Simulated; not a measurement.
Neutral mendelevium inside a hard spherical wall (all orbitals vanish at R), configuration held at [Rn] 5f13 7s2 and not refilled when levels cross. Calculated with a radial shooting solver on a logarithmic mesh with Libxc functionals: scalar-relativistic Kohn-Sham, r2SCAN, spin-polarised, spherical densities, finite nucleus; open shells are filled with parallel spins first (spin-orbit coupling, left out, can overturn this in heavy ions); meta-GGA in the generalised Kohn-Sham scheme; Fermi nuclear charge, rms radius 5.89 fm (estimated from 0.836 A^(1/3) + 0.57 fm). Eigenvalues in eV for spin up, with the zero of energy where the potential of the charges vanishes at infinity; a dash marks a level that is unbound or too diffuse for the functional's potential to be trusted. A positive occupied level is held by the wall or, in an anion where self-interaction has pushed it up, behind a barrier. The pressure on the wall is -dE/dV.

| R (bohr) | E (hartree) | kinetic (hartree) | e(6s) | e(6p) | e(5f) | e(7s) | e(7p, empty) | e(6d, empty) | pressure (GPa) |
|---|---|---|---|---|---|---|---|---|---|
| free | -35612.7090 | 43759.916 | -63.497 | -26.415 | -5.985 | -4.189 | -0.546 | -0.158 | 0 |
| 10 | -35612.7076 | 43759.933 | -63.392 | -26.310 | -5.882 | -4.108 | -0.245 | -0.017 | 0.0361 |
| 7 | -35612.6781 | 43760.136 | -62.503 | -25.441 | -5.008 | -3.243 | 1.792 | 1.013 | 1.46 |
| 6 | -35612.6256 | 43760.416 | -61.621 | -24.596 | -4.139 | -2.104 | 4.137 | 2.088 | 5.41 |
| 5 | -35612.4760 | 43761.115 | -60.026 | -23.110 | -2.548 | 0.605 | 9.265 | 4.199 | 23.2 |
| 4 | -35611.9695 | 43763.391 | -56.618 | -19.998 | 0.981 | 8.177 | 22.163 | 9.093 | 138 |
| 3.5 | -35611.2526 | 43766.614 | -53.106 | -16.675 | 4.793 | 17.288 | 36.281 | 14.398 | 407 |
| 1.5 | -35526.4938 | 44072.731 | 106.52 | 187.00 | 149.45 | 509.19 | 619.65 | 287.58 | 264000 |

Timing: 8 timed runs behind this took 0.37 to 0.48 s of wall time each (median 0.41 s), on one thread (processor not recorded).
